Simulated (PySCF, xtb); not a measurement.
Ga2(mu-F)2(H)4 (F2Ga2H4), SMILES [F][GaH2].[F][GaH2] (of the two monomers; the molecule is their bridged dimer), neutral, multiplicity 1.

GFN2-xTB run with xtb at its own geometry gives an orbital gap of 6.30 eV and a dipole moment of 0.00 D.

Geometry optimised at B3LYP-D3(BJ)/def2-SVP. The isomer is the one that the SMILES or the coordinates give; other isomers of the formula were not compared.

Problem. What does B3LYP/def2-TZVP (PySCF) give? (Estimate from the structure and the level; the computed values follow.)

Solution. gap 7.50 eV (levels -8.59 and -1.09 eV), dipole 0.00 D.
